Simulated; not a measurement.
Lr41+, configuration [Kr] 4d10 4f14 5s2 (the NIST ground configuration). Method: scalar-relativistic Kohn-Sham, LDA (Slater exchange, VWN5 correlation), spin-polarised, spherical densities, finite nucleus; Fermi nuclear charge, rms radius 5.95 fm (estimated from 0.836 A^(1/3) + 0.57 fm); computed with a radial shooting solver on a logarithmic mesh with Libxc functionals.

Normalised radial functions P(r) = r R(r), r in bohr:

r	4p	4d	4f
0.000816	0.0132	0.0001	0.0000
0.001054	0.0196	0.0001	0.0000
0.001362	0.0291	0.0002	0.0000
0.001759	0.0431	0.0005	0.0000
0.002254	0.0629	0.0009	0.0000
0.002911	0.0926	0.0017	0.0000
0.003761	0.1352	0.0034	0.0000
0.004858	0.1954	0.0066	0.0001
0.006275	0.2784	0.0126	0.0001
0.008106	0.3885	0.0240	0.0004
0.01047	0.5266	0.0452	0.0009
0.01353	0.6851	0.0836	0.0023
0.01747	0.8401	0.1505	0.0056
0.02257	0.9435	0.2616	0.0134
0.02892	0.9232	0.4274	0.0302
0.03736	0.6916	0.6666	0.0673
0.04826	0.1926	0.9545	0.1429
0.06234	-0.5090	1.2126	0.2858
0.08053	-1.1499	1.2861	0.5298
0.104	-1.3047	0.9808	0.8958
0.1344	-0.6479	0.1947	1.3540
0.1736	0.6557	-0.9010	1.7887
0.2242	1.8570	-1.8251	2.0119
0.2896	2.1828	-2.0825	1.8709
0.3741	1.5898	-1.6097	1.3869
0.4794	0.7605	-0.8660	0.7936
0.6193	0.2146	-0.2924	0.3115
0.8	0.0323	-0.0562	0.0757
1.033	0.0022	-0.0053	0.0098
1.335	0.0001	-0.0002	0.0006

4p: eigenvalue -2952.6 eV, 2 radial nodes at r = 0.0520, 0.154 bohr, <r> = 0.287 bohr, 90 % of the charge inside 0.413 bohr. 4d: eigenvalue -2485.4 eV, 1 radial node at r = 0.141 bohr, <r> = 0.294 bohr, 90 % of the charge inside 0.431 bohr. 4f: eigenvalue -2030.2 eV, 0 radial nodes, <r> = 0.278 bohr, 90 % of the charge inside 0.421 bohr.

Run time: the run behind this took 0.28 s on one thread (processor not recorded).
